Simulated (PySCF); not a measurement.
Atom-mapped SMILES (the numbers label the heavy atoms): `[CH:1]#[C:2][B:3]([CH3:4])[O:5][CH3:6]` (H(Xn): hydrogen on atom n).

Geometry: PBE0-D3(BJ)/def2-SVP; GIAO absolute shieldings from PySCF, gas phase, non-relativistic, averaged over equivalent atoms.

At PBE0/pcSseg-1 (137 basis functions, 11 s wall time on 1 thread of an Arm Neoverse V1, shared host):
```tsv
atoms	σ (ppm)
C1	79.0
C2	95.3
C6	126.1
C4	175.8
B3	61.4
O5	155.9
H(C6)	27.20
H(C1)	28.35
H(C4)	30.69
```

Question: Estimate the result of repeating the calculation with OPBE/pcSseg-1.

Answer: 
```json
{"atoms": "C1", "σ at OPBE/pcSseg-1": "87.7", "change": "+8.7"}
{"atoms": "C2", "σ at OPBE/pcSseg-1": "99.4", "change": "+4.1"}
{"atoms": "C6", "σ at OPBE/pcSseg-1": "127.1", "change": "+1.0"}
{"atoms": "C4", "σ at OPBE/pcSseg-1": "176.3", "change": "+0.5"}
{"atoms": "B3", "σ at OPBE/pcSseg-1": "65.7", "change": "+4.3"}
{"atoms": "O5", "σ at OPBE/pcSseg-1": "145.4", "change": "-10.5"}
{"atoms": "H(C6)", "σ at OPBE/pcSseg-1": "27.10", "change": "-0.10"}
{"atoms": "H(C1)", "σ at OPBE/pcSseg-1": "28.35", "change": "+0.00"}
{"atoms": "H(C4)", "σ at OPBE/pcSseg-1": "30.61", "change": "-0.08"}
```

The largest change is at O5 (oxygen bonded to C, B). Cost: 137 basis functions, 17 s wall time on 1 thread of an Arm Neoverse V1, shared host. The order of the carbon signals is the same at both levels.

A carbon bonded to boron is broadened by the quadrupolar boron nucleus and is often missing from a measured spectrum.
